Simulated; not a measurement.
Z-matrix (Å, degrees):
```
Si
Si 1 2.3551
Si 2 2.3534 1 109.80
H 3 1.5045 2 111.37 1 -61.21
H 3 1.5060 4 108.61 2 -121.55
H 3 1.5066 4 108.79 5 -117.91
Si 1 2.3552 2 110.41 3 79.71
Si 7 2.3535 1 109.80 2 79.90
H 8 1.5045 7 111.30 1 -61.34
H 8 1.5060 9 108.58 7 -121.58
H 8 1.5066 9 108.80 10 -117.89
Si 7 2.3558 8 107.84 9 63.09
H 12 1.5033 7 112.11 8 -59.05
H 12 1.5038 13 108.98 4 30.47
H 12 1.5074 13 108.64 14 118.04
Si 2 2.3559 3 107.89 4 63.17
H 16 1.5033 2 112.08 3 -59.41
H 16 1.5038 17 108.97 13 131.48
H 16 1.5074 17 108.66 13 -110.47
Si 1 2.3607 2 109.81 3 -40.81
Si 20 2.3524 1 111.34 2 86.12
H 21 1.5044 20 111.07 1 -63.74
H 21 1.5059 22 108.94 14 -26.33
H 21 1.5070 22 108.69 23 -117.96
Si 1 2.3608 2 109.26 3 -159.53
Si 25 2.3524 1 111.36 2 -34.77
H 26 1.5044 25 111.13 1 -63.74
H 26 1.5061 27 108.95 18 -26.23
H 26 1.5069 27 108.70 28 -117.97
Si 25 2.3651 26 106.93 27 59.67
H 30 1.5051 25 111.77 26 -121.92
H 30 1.5059 31 108.61 10 -164.50
H 30 1.5069 31 108.16 32 117.40
Si 20 2.3651 21 106.82 22 59.59
H 34 1.5050 20 111.80 21 -121.70
H 34 1.5059 35 108.61 5 -164.68
H 34 1.5070 35 108.15 36 117.39
Si 25 2.3652 26 107.71 27 176.04
H 38 1.5060 25 110.86 26 1.60
H 38 1.5062 39 108.68 25 121.14
H 38 1.5072 39 108.31 40 117.04
Si 20 2.3653 21 107.85 22 175.94
H 42 1.5059 20 110.91 21 1.96
H 42 1.5062 43 108.67 20 121.11
H 42 1.5072 43 108.31 44 117.05
Si 2 2.3669 3 107.55 4 177.12
H 46 1.5057 2 111.64 3 124.81
H 46 1.5061 47 108.64 39 -173.94
H 46 1.5069 47 108.29 48 117.30
Si 7 2.3670 8 107.71 9 177.01
H 50 1.5056 7 111.61 8 124.11
H 50 1.5061 51 108.63 43 -171.56
H 50 1.5069 51 108.26 52 117.30
```
Charge 0, multiplicity 1.

### Question
Estimate the LUMO, HOMO–LUMO gap and HOMO that CAM-B3LYP-D3(BJ)/def2-SVP // PBE-D3(BJ)/def2-SVP returns for this input.

### Answer

LUMO: -0.26 eV
HOMO–LUMO gap: 8.29 eV
HOMO: -8.55 eV
